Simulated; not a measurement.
Ac56+, 33 electrons, occupied as [Ar] 3d10 4s2 4p3. Method: Dirac Kohn-Sham, BLYP, spin-unpolarised, spherical densities, finite nucleus; open shells fill j = l - 1/2 first; Fermi nuclear charge, rms radius 5.6697 fm; computed with a radial shooting solver on a logarithmic mesh with Libxc functionals.

Unscreened Slater integrals over Kohn-Sham orbitals (hartree). Large and small components are both included.

\begin{tabular}{lr}
integral & value \\ \hline
F0(4p3/2,4p3/2) & 2.7927 \\
F2(4p3/2,4p3/2) & 1.4372 \\
F0(4p3/2,4p1/2) & 2.8947 \\
G2(4p3/2,4p1/2) & 1.4203 \\
F0(4p3/2,4s1/2) & 2.8700 \\
G1(4p3/2,4s1/2) & 1.8900 \\
F0(4p3/2,3d5/2) & 3.5362 \\
F2(4p3/2,3d5/2) & 1.0404 \\
G1(4p3/2,3d5/2) & 0.33185 \\
G3(4p3/2,3d5/2) & 0.33907 \\
F0(4p1/2,4p1/2) & 3.0163 \\
F0(4p1/2,4s1/2) & 2.9856 \\
G1(4p1/2,4s1/2) & 1.9677 \\
F0(4p1/2,3d5/2) & 3.7611 \\
G3(4p1/2,3d5/2) & 0.38128 \\
F0(4s1/2,4s1/2) & 2.9589 \\
F0(4s1/2,3d5/2) & 3.6889 \\
G2(4s1/2,3d5/2) & 0.36226 \\
F0(3d5/2,3d5/2) & 6.3581 \\
F2(3d5/2,3d5/2) & 3.2711 \\
F4(3d5/2,3d5/2) & 2.1121 \\
\end{tabular}

Timing: the calculation behind this took 0.1 s of wall time on one thread (processor not recorded).
